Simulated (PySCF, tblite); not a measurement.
Isomers of C6H6O3. All values are computed: GFN2-xTB (tblite) harmonic vibrations without scaling, gas phase. The method is semi-empirical: single wavenumbers can be off by several per cent or more. One conformer each.

Electronic energies: PBE0/pcSseg-1 single points on the GFN2-xTB geometries (PySCF, gas phase).

```tsv
SMILES	electronic energy, lowest = 0 (kJ/mol)
CC(=O)C1=COC(=O)C1	54.6
COC(=O)c1ccco1	75.9
C[C@H]1OC(=O)C=CC1=O	72.7
CCC1=CC(=O)OC1=O	0.0
```

How do GFN2-xTB zero-point energies change the relative energies?

```csv
SMILES,ZPE (kJ/mol),of it from modes above 1550 cm⁻¹,electronic (kJ/mol),"with ZPE, lowest = 0 (kJ/mol)",lowest mode (cm⁻¹),rings
CCC1=CC(=O)OC1=O,286.7,140.8,0.0,0.0,51,1
CC(=O)C1=COC(=O)C1,284.0,140.0,54.6,51.9,57,1
C[C@H]1OC(=O)C=CC1=O,285.6,139.8,72.7,71.6,55,1
COC(=O)c1ccco1,286.2,130.8,75.9,75.4,42,1
```

The zero-point energies span 2.7 kJ/mol, from `CC(=O)C1=COC(=O)C1` to `CCC1=CC(=O)OC1=O`. The order is unchanged.

And how do the electronic energies of GFN2-xTB itself compare?

`CCC1=CC(=O)OC1=O` 0.0; `CC(=O)C1=COC(=O)C1` 19.7; `C[C@H]1OC(=O)C=CC1=O` 63.1; `COC(=O)c1ccco1` 3.9 kJ/mol, lowest = 0. Against the energies above, taken from the same isomer `CCC1=CC(=O)OC1=O`, the largest difference is 72.0 kJ/mol.

What do entropy and thermal enthalpy add at 298.15 K and 1 bar (rigid rotor, harmonic oscillator, one conformer each)?

| SMILES | point group | symmetry number | S (J/(mol K)) | H − H(0) (kJ/mol) | ZPE + H − H(0) − TS (kJ/mol) |
| --- | --- | --- | --- | --- | --- |
| CCC1=CC(=O)OC1=O | Cs | 1 | 380.2 | 24.52 | 197.9 |
| CC(=O)C1=COC(=O)C1 | Cs | 1 | 380.1 | 24.60 | 195.3 |
| C[C@H]1OC(=O)C=CC1=O | C1 | 1 | 375.0 | 24.09 | 197.9 |
| COC(=O)c1ccco1 | Cs | 1 | 387.7 | 24.74 | 195.3 |

Wall-clock times with 15 atoms in the input, where recorded: PBE0/pcSseg-1 NMR shielding in PySCF (4 runs), 22 to 72 s each. They ran on one thread of Arm Neoverse N1 or Arm Neoverse V2 (where recorded). The times give a sense of scale. Some hosts were shared with other jobs, which can slow a run.
